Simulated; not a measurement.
Values are calculated unless marked as measured or tabulated.
Rg9+, configuration [Xe] 4f14 5d10 5f14 6s1 6p6 6d3 (not the ground configuration). Level of theory: scalar-relativistic Kohn-Sham, r2SCAN, spin-polarised, spherical densities, finite nucleus; open shells are filled with parallel spins first (spin-orbit coupling, left out, can overturn this in heavy ions); meta-GGA in the generalised Kohn-Sham scheme; Fermi nuclear charge, rms radius 6.05 fm (estimated from 0.836 A^(1/3) + 0.57 fm) (a radial shooting solver on a logarithmic mesh with Libxc functionals).

Unscreened Slater integrals over Kohn-Sham orbitals (hartree). They are taken over the spin-up orbitals.

integral,value
"F0(6d,6d)",0.64521
"F2(6d,6d)",0.35565
"F4(6d,6d)",0.24551
"F0(6d,6p)",0.70378
"F2(6d,6p)",0.36957
"G1(6d,6p)",0.42893
"G3(6d,6p)",0.27557
"F0(6d,5f)",0.77938
"F2(6d,5f)",0.26685
"F4(6d,5f)",0.14091
"G1(6d,5f)",0.092398
"G3(6d,5f)",0.087026
"G5(6d,5f)",0.071648
"F0(6d,6s)",0.74222
"G2(6d,6s)",0.22216
"F0(6p,6p)",0.79294
"F2(6p,6p)",0.43884
"F0(6p,5f)",0.92067
"F2(6p,5f)",0.38099
"G2(6p,5f)",0.18043
"G4(6p,5f)",0.14610
"F0(6p,6s)",0.85871
"G1(6p,6s)",0.51476
"F0(5f,5f)",1.2554
"F2(5f,5f)",0.64299
"F4(5f,5f)",0.43000
"F6(5f,5f)",0.32011
"F0(5f,6s)",1.0586
"G3(5f,6s)",0.27830
"F0(6s,6s)",0.95682

Derived for the open shells (J is the average intra-shell exchange parameter used in DFT+U). 6d: Racah B = F2/49 - 5 F4/441 = 0.004475 hartree, C = 35 F4/441 = 0.01948 hartree, C/B = 4.35, F4/F2 = 0.690, J = (F2 + F4)/14 = 0.04294 hartree.

The run behind this needed 0.39 s of wall time on one thread (processor not recorded).
